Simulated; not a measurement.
Cartesian coordinates (Å):
```xyz
38

Si     0.8569    -0.0036     0.6483
Si    -1.3917     2.2566     0.6082
Si    -3.6530    -0.0014     0.5987
Si    -1.3912    -2.2563     0.6106
Si     0.8586     0.0038    -2.5711
Si    -1.3838     2.2561    -2.5821
Si    -3.6466    -0.0023    -2.5814
Si    -1.3821    -2.2512    -2.5849
O     -0.0369     1.3669     0.9575
O     -0.0404    -1.3663     0.9783
O      1.2628    -0.0064    -0.9659
O     -2.7536     1.3576     0.9154
O     -1.3707     2.7181    -0.9872
O     -2.7561    -1.3615     0.9169
O     -4.1300    -0.0014    -0.9923
O     -1.3574    -2.7044    -0.9877
O     -0.0245     1.3671    -2.9248
O     -0.0339    -1.3495    -2.9384
O     -2.7425     1.3540    -2.8948
O     -2.7514    -1.3645    -2.8961
H     -1.4095     3.4674     1.4596
H     -4.8548     0.0002     1.4622
H     -1.4094    -3.4733     1.4532
H      2.0894     0.0040    -3.3933
H     -1.3992     3.4652    -3.4354
H     -4.8444     0.0014    -3.4503
H     -1.3887    -3.4642    -3.4325
C      2.3720    -0.0022     1.7129
C      2.8682    -1.2049     2.2626
C      4.0334    -1.2053     3.0441
C      4.7145    -0.0023     3.2888
C      4.2272     1.2022     2.7554
C      3.0616     1.2024     1.9758
H      2.3308    -2.1483     2.0791
H      4.4115    -2.1484     3.4674
H      5.6300    -0.0030     3.9002
H      4.7565     2.1468     2.9533
H      2.6779     2.1516     1.5698
```
Charge 0, multiplicity 1.

### Question
Estimate the HOMO–LUMO gap, dipole moment and total energy that the program with PBE0-D3(BJ)/def2-SVP // PBE-D3(BJ)/def2-SVP returns for this input.

### Answer

```json
{
  "HOMO–LUMO gap": "6.65 eV",
  "dipole_moment": "1.38 D",
  "total_energy": "-3452.0015 Ha"
}
```
